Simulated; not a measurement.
The gradient vanishes at this geometry of [GeH2]+.

```xyz
3

Ge     0.0008     0.0440     0.5165
H     -0.0264    -1.3812    -0.1424
H      0.0255     1.3373    -0.3740
```
Charge +1, spin multiplicity 2.

Problem. Is this stationary point a minimum or a saddle point for PBE/def2-TZVP, unrestricted? Give the evidence from the Hessian.

Solution. Minimum. Vibrational wavenumbers (cm⁻¹): 795, 1908, 2012. At this point <S²> = 0.75.
